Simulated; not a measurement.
Hs, 108 electrons, occupied as [Rn] 5f14 6d5.5 7s2 7d0.5 (fractional occupations, a model configuration).

All-electron calculation, Dirac Kohn-Sham, revPBE, spin-unpolarised, spherical densities, finite nucleus; open shells fill j = l - 1/2 first; Fermi nuclear charge, rms radius 5.97 fm (estimated from 0.836 A^(1/3) + 0.57 fm). Program: a radial shooting solver on a logarithmic mesh with Libxc functionals.

Energy parts (eV):
part                       energy
total                 -1166336.02
kinetic                1601342.18
electron-nucleus      -3170975.25
Hartree                 421079.29
exchange-correlation    -17782.23

Orbitals (lengths in bohr, moments of r in powers of bohr; <r^-3> diverges for s and p1/2; r(90%) holds 90 % of the orbital's charge):
orbital,occ.,eigenvalue (eV),<1/r>,r(90%),<r^-3>,<r>
1s1/2,2,-173479.1,169.8,0.0199,-,0.01052
2s1/2,2,-34625.76,44.91,0.0695,-,0.04319
2p1/2,2,-33675.28,45.29,0.0589,-,0.03387
2p3/2,4,-24843.71,27.52,0.0759,64350,0.04655
3s1/2,2,-9176.135,15.89,0.169,-,0.1139
3p1/2,2,-8716.973,15.89,0.161,-,0.1056
3p3/2,4,-6599.844,11.16,0.193,17180,0.1282
3d3/2,4,-5880.033,11.06,0.171,3105,0.1095
3d5/2,6,-5501.767,10.30,0.179,2133,0.1158
4s1/2,2,-2561.483,6.784,0.351,-,0.2446
4p1/2,2,-2339.883,6.698,0.349,-,0.2404
4p3/2,4,-1745.840,5.086,0.407,4945,0.2822
4d3/2,4,-1399.758,4.917,0.405,867.7,0.2741
4d5/2,6,-1300.143,4.648,0.420,575.7,0.2855
4f5/2,6,-844.9269,4.427,0.405,154.5,0.2655
4f7/2,8,-816.0882,4.326,0.412,140.9,0.2708
5s1/2,2,-636.0650,3.117,0.688,-,0.4883
5p1/2,2,-539.4017,3.012,0.707,-,0.4982
5p3/2,4,-374.9282,2.387,0.826,1360,0.5824
5d3/2,4,-233.9356,2.177,0.899,211.9,0.6225
5d5/2,6,-210.1933,2.066,0.938,137.5,0.6491
5f5/2,6,-47.7057,1.648,1.21,25.03,0.7936
5f7/2,8,-43.2208,1.603,1.25,22.29,0.8144
6s1/2,2,-106.6356,1.346,1.45,-,1.029
6p1/2,2,-74.1660,1.228,1.59,-,1.114
6p3/2,4,-43.7841,0.9557,1.96,231.5,1.365
6d3/2,4,-9.2294,0.6661,2.99,18.75,1.946
6d5/2,1.5,-7.2509,0.6117,3.27,10.94,2.115
7s1/2,2,-10.2430,0.4699,3.95,-,2.709
7d3/2,0.5,-0.4589,0.07697,21.5,0.05539,14.96
7d5/2,0,-0.4524,0.07568,21.7,0.04167,15.15

The highest occupied level is 7d3/2 at -0.459 eV. The electron density at the nucleus is 2.462e+07 e/bohr^3. Summed over all electrons, <r^2> = 201.4 bohr^2, which gives a Langevin (diamagnetic) susceptibility term of -160 x 10^-6 cm^3/mol.

Run time: the calculation behind this took 0.52 s of wall time on one thread (processor not recorded).
